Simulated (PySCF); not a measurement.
Work out the structure from these simulated measurements.

Formula: C3H9ClSn.

* 13C NMR: chemical shifts (computed TMS as zero) by class: -0.9 (3 C) ppm [GIAO PBE0/pcSseg-1 (def2-TZVP on Sn)]
* Valence photoelectron: vertical ionisation energy: 9.71 eV [ΔSCF B3LYP/def2-SVPD]
* 1H NMR: chemical shifts (computed TMS as zero) by class: 0.39 (9 H) ppm [GIAO PBE0/pcSseg-1 (def2-TZVP on Sn)]
* Triplet: lowest triplet excitation (Tamm–Dancoff): 5.84 eV [TDA B3LYP/def2-SVPD]
* UV, first state: lowest singlet excitation: 6.35 eV (195 nm, f = 0.165 summed over 2 states within 0.01 eV) [TDDFT B3LYP/def2-SVPD]
* Rotational structure: rotational constants A, B, C: 2.382, 1.643, 1.638 GHz [PBE0-D3(BJ)/def2-SVP]
* Polarisability: 93.8 au [B3LYP/def2-SVPD]
* NMR, other nuclei: isotropic shieldings of nuclei other than C and H, by class: 1003 (1 Cl) ppm [GIAO PBE0/pcSseg-1 (def2-TZVP on Sn)]

Electronic properties: PySCF, gas phase, density fitting. Levels stand in brackets. Geometry: PBE0-D3(BJ)/def2-SVP; no solvent, vibrations or thermal averaging. Atoms past krypton carry effective core potentials; spin–orbit coupling is left out. Each NMR value is the plain mean over a class of atoms that symmetry, rotation or inversion makes alike.

Question: What is the compound? Reason from the data.

Answer: 3 carbons fall into 1 class: carbon bonded to Sn and 3 H (-0.9 ppm, 3 C). All hydrogens form one class (0.39 ppm): hydrogen on carbon. The other shieldings belong to: 1003 ppm, chlorine bonded to Sn. By its constants the optimised geometry is a nearly prolate symmetric top. Structure: `[CH3][Sn]([CH3])([CH3])[Cl]` (SnClMe3). The assignments are read from this structure; whether some other isomer fits the data as well wasn't checked. NMR values of atoms bound to Sn lack the spin–orbit term that these neighbours bring.

Wall time of the runs with 14 atoms in the input: PBE0/pcSseg-1 Sn:def2-TZVP NMR shielding, 61 s; PBE0-D3(BJ)/def2-SVP geometry optimisation, 2 min; TDDFT B3LYP/def2-SVPD, 4.1 min. They ran on one thread of AMD EPYC. The times give a sense of scale, and aren't a controlled comparison. The hosts were shared with other jobs.
